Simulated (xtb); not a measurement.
CBr (SMILES [C]Br), doublet, from a rough starting geometry.

xtb was given this input:
```
$ xtb mol.xyz --gfn 2 --uhf 1 --opt vtight --json

# file mol.xyz
2

C      0.01062027    -0.01571137    -0.89993157
Br    -0.07237963     0.02940629     0.91264631
```

### Question
What does this run give for the dipole moment, total energy at the end of the optimisation?

### Answer

```json
{
 "dipole_moment": "1.59 D",
 "total_energy_at_the_end_of_the_optimisation": "-6.0197 Eh"
}
```
